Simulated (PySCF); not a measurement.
BrClFGa (SMILES [F][Ga]([Cl])[Br]), singlet, geometry from GFN2-xTB (such geometries of metal compounds can be far from the true shape); PBE0/6-31G, IEF-PCM(tetrahydrofuran) run with PySCF.

Input for PySCF:
```python
from pyscf import gto, scf, dft, solvent

mol = gto.Mole()
mol.atom = '''
    Ga   -0.498102    0.132823   -0.264443
    F    -1.908661   -0.912078   -0.382734
    Cl   -0.529611    2.023722   -1.116521
    Br    1.189214   -0.866059    0.874949
'''
mol.basis = '6-31g'
mol.charge = 0
mol.spin = 0
mol.verbose = 4
mol.build()

mf = dft.RKS(mol)
mf.xc = 'pbe0'
mf = mf.PCM()
mf.with_solvent.method = 'IEF-PCM'
mf.with_solvent.eps = 7.4257
mf.kernel()
```

Output, abridged:

```
PySCF version 2.14.0

[INPUT] verbose = 4
[INPUT] num. atoms = 4
[INPUT] num. electrons = 92
[INPUT] charge = 0
[INPUT] spin (= nelec alpha-beta = 2S) = 0
[INPUT] symmetry False subgroup None
[INPUT] Mole.unit = angstrom
[INPUT] Symbol           X                Y                Z      unit          X                Y                Z       unit  Magmom
[INPUT]  1 Ga    -0.498102000000   0.132823000000  -0.264443000000 AA   -0.941276362098   0.250999093043  -0.499724845558 Bohr   0.0
[INPUT]  2 F     -1.908661000000  -0.912078000000  -0.382734000000 AA   -3.606846554638  -1.723577624241  -0.723262438559 Bohr   0.0
[INPUT]  3 Cl    -0.529611000000   2.023722000000  -1.116521000000 AA   -1.000819742557   3.824280332257  -2.109918902326 Bohr   0.0
[INPUT]  4 Br     1.189214000000  -0.866059000000   0.874949000000 AA    2.247288763499  -1.636614317715   1.653413982962 Bohr   0.0

nuclear repulsion = 626.30676479294
number of shells = 34
number of NR pGTOs = 248
number of NR cGTOs = 76
basis = 6-31g
ecp = {}

******** <class 'pyscf.solvent._attach_solvent.PCMRKS'> ********
method = PCMRKS
initial guess = minao
damping factor = 0
level_shift factor = 0
DIIS = <class 'pyscf.scf.diis.CDIIS'>
diis_start_cycle = 1
diis_space = 8
diis_damp = 0
SCF conv_tol = 1e-09
SCF conv_tol_grad = None
SCF max_cycles = 50
direct_scf = True
direct_scf_tol = 1e-13
XC library pyscf.dft.libxc version 7.1.2
    S. Lehtola, C. Steigemann, M. J. T. Oliveira, and M. A. L. Marques,  SoftwareX 7, 1–5 (2018)
XC functionals = pbe0
    C. Adamo and V. Barone,  J. Chem. Phys. 110, 6158 (1999)
    M. Ernzerhof and G. E. Scuseria,  J. Chem. Phys. 110, 5029 (1999)
radial grids:
    Treutler-Ahlrichs [JCP 102, 346 (1995); DOI:10.1063/1.469408] (M4) radial grids

becke partition: Becke, JCP 88, 2547 (1988); DOI:10.1063/1.454033
pruning grids: <function nwchem_prune>
grids dens level: 3
symmetrized grids: False
atomic radii adjust function: <function treutler_atomic_radii_adjust>
small_rho_cutoff = 0
******** <class 'pyscf.solvent.pcm.PCM'> (In testing) ********

WARN: PCM is an experimental feature. It is still in testing.
Features and APIs may be changed in the future.

lebedev_order = 29 (302 grids per sphere)
eps = 7.4257
frozen = False
Set gradient conv threshold to 3.16228e-05
Initial guess from minao.
tot grids = 74472
PCM E_diel = -0.000959831119280491
Solvent Energy = -0.000959831119280491
init E= -5056.33261673853
  HOMO = -0.34421742869297  LUMO = -0.0985141742156266  gap/eV = 6.68593
PCM E_diel = -0.0241697134011703
Solvent Energy = -0.0241697134011703
cycle= 1 E= -5057.53833814674  delta_E= -1.21  |g|= 0.685  |ddm|= 2.42
  HOMO = -0.252732513595941  LUMO = -0.0763156881393985  gap/eV = 4.80055
PCM E_diel = -0.00392233645054319
Solvent Energy = -0.00392233645054319
cycle= 2 E= -5057.36497578388  delta_E= 0.173  |g|= 1.25  |ddm|= 1.98
  HOMO = -0.319642362075335  LUMO = -0.0861670090895008  gap/eV = 6.35319
PCM E_diel = -0.0108423409862263
Solvent Energy = -0.0108423409862263
cycle= 3 E= -5057.63481780086  delta_E= -0.27  |g|= 0.133  |ddm|= 1.15
  HOMO = -0.333395602715892  LUMO = -0.0846564965011734  gap/eV = 6.76854
PCM E_diel = -0.0117623048076002
Solvent Energy = -0.0117623048076002
cycle= 4 E= -5057.63928074847  delta_E= -0.00446  |g|= 0.0306  |ddm|= 0.229
  HOMO = -0.331198984491766  LUMO = -0.0825955274913013  gap/eV = 6.76484
PCM E_diel = -0.0116909142097074
Solvent Energy = -0.0116909142097074
cycle= 5 E= -5057.63942148957  delta_E= -0.000141  |g|= 0.00896  |ddm|= 0.0259
  HOMO = -0.330563610512481  LUMO = -0.0822711049312344  gap/eV = 6.75638
PCM E_diel = -0.0116549273091451
Solvent Energy = -0.0116549273091451
cycle= 6 E= -5057.63943005894  delta_E= -8.57e-06  |g|= 0.00162  |ddm|= 0.00603
  HOMO = -0.330561329098513  LUMO = -0.082387510945424  gap/eV = 6.75315
PCM E_diel = -0.0116434850750425
Solvent Energy = -0.0116434850750425
cycle= 7 E= -5057.63943049779  delta_E= -4.39e-07  |g|= 0.000304  |ddm|= 0.00205
  HOMO = -0.330584994192304  LUMO = -0.0823804289557559  gap/eV = 6.75399
PCM E_diel = -0.0116486119080239
Solvent Energy = -0.0116486119080239
cycle= 8 E= -5057.63943051981  delta_E= -2.2e-08  |g|= 3.35e-05  |ddm|= 0.00045
  HOMO = -0.330575410649928  LUMO = -0.082372152058575  gap/eV = 6.75395
PCM E_diel = -0.0116488518067255
Solvent Energy = -0.0116488518067255
cycle= 9 E= -5057.63943052026  delta_E= -4.45e-10  |g|= 1e-05  |ddm|= 7.34e-05
  HOMO = -0.330576006232232  LUMO = -0.0823732535060189  gap/eV = 6.75394
PCM E_diel = -0.0116486599509291
Solvent Energy = -0.0116486599509291
Extra cycle  E= -5057.63943052023  delta_E= 2.91e-11  |g|= 1.6e-05  |ddm|= 2.57e-05
converged SCF energy = -5057.63943052023
```
